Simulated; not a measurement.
Values are calculated unless marked as measured or tabulated.
All-electron atom: Sn+ in [Kr] 4d10 5s2 5p1 (the NIST ground configuration). Code: a radial shooting solver on a logarithmic mesh with Libxc functionals. Model: Dirac Kohn-Sham, PBE, spin-unpolarised, spherical densities, point nucleus; open shells are shared between the two j in proportion to 2j + 1.

Unscreened Slater integrals over Kohn-Sham orbitals (cm^-1). Large and small components are both included. Empty in this configuration: 6s1/2.

| integral | value |
|---|---|
| F0(5p3/2,5p3/2) | 67450 |
| F2(5p3/2,5p3/2) | 35946 |
| F0(5p3/2,5p1/2) | 68688 |
| G2(5p3/2,5p1/2) | 36477 |
| F0(5p3/2,5s1/2) | 74728 |
| G1(5p3/2,5s1/2) | 47442 |
| F0(5p3/2,4d5/2) | 85443 |
| F2(5p3/2,4d5/2) | 21709 |
| G1(5p3/2,4d5/2) | 7511.3 |
| G3(5p3/2,4d5/2) | 6512.1 |
| F0(5p3/2,6s1/2) | 40493 |
| G1(5p3/2,6s1/2) | 4970.1 |
| F0(5p1/2,5p1/2) | 70016 |
| F0(5p1/2,5s1/2) | 76545 |
| G1(5p1/2,5s1/2) | 50173 |
| F0(5p1/2,4d5/2) | 88424 |
| G3(5p1/2,4d5/2) | 7395.7 |
| F0(5p1/2,6s1/2) | 40721 |
| G1(5p1/2,6s1/2) | 4465.5 |
| F0(5s1/2,5s1/2) | 85777 |
| F0(5s1/2,4d5/2) | 105310 |
| G2(5s1/2,4d5/2) | 14669 |
| F0(5s1/2,6s1/2) | 41831 |
| G0(5s1/2,6s1/2) | 2314.3 |
| F0(4d5/2,4d5/2) | 180480 |
| F2(4d5/2,4d5/2) | 90238 |
| F4(4d5/2,4d5/2) | 59285 |
| F0(4d5/2,6s1/2) | 44407 |
| G2(4d5/2,6s1/2) | 1704.3 |
| F0(6s1/2,6s1/2) | 33200 |

Time and hardware: the run behind this took 0.15 s of wall time on one thread (processor not recorded).
